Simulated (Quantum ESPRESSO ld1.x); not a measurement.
Results of a calculation; reference values are marked as such.
Bk+, 96 electrons, occupied as [Rn] 5f9 7s1 (the NIST ground configuration).

Code: ld1.x of Quantum ESPRESSO 7.5. Model: scalar-relativistic Kohn-Sham, RPBE, spin-unpolarised, spherical densities, point nucleus.

Energy parts (eV):
total: -872888.5
kinetic: 1054434.4
electron-nucleus: -2234826.6
Hartree: 321678.6
exchange-correlation: -14174.9

Orbitals (lengths in bohr, moments of r in powers of bohr; <r^-3> diverges for s and p1/2):
orbital  occ.  eigenvalue (eV)      <r>  <r^-3>       <r^4>   <1/r>
1s          2          -132383  0.01257       -   1.460e-07   136.2
2s          2         -25270.8  0.05275       -  0.00001947   32.08
2p          6         -20544.8  0.05000   59760  0.00001887   25.86
3s          2         -6491.61   0.1363       -   0.0006855   11.75
3p          6         -5197.43   0.1419   14810   0.0008570   10.02
3d         10         -4173.87   0.1295    1561   0.0006667   9.236
4s          2         -1708.68   0.2935       -     0.01348   5.141
4p          6         -1287.37   0.3188    4004     0.01931   4.448
4d         10         -897.787   0.3298   388.9     0.02388   4.016
4f         14         -496.356   0.3214   88.87     0.02526   3.677
5s          2         -392.074   0.6007       -      0.2271   2.358
5p          6         -258.752   0.6798    1003      0.3826   2.012
5d         10         -127.818   0.7894   81.03      0.7549   1.684
5f          9         -10.0324    1.236   8.796       9.105   1.097
6s          2         -60.9626    1.328       -       5.626  0.9966
6p          6         -30.2419    1.680   149.3       15.46  0.7680
6d          0          -6.4221    3.068   4.049       241.2  0.4204
7s          1          -9.0908    3.660       -       345.4  0.3411
7p          0          -5.0913    5.149   11.58        1313  0.2378

The highest occupied level is 7s at -9.091 eV. The density falls to 0.001 e/bohr^3 at r = 4.45 bohr. Summed over all electrons, <r^2> = 70.63 bohr^2, which gives a Langevin (diamagnetic) susceptibility term of -55.9 x 10^-6 cm^3/mol.

The calculation behind this took 0.78 s (wall time) on one thread (processor not recorded).
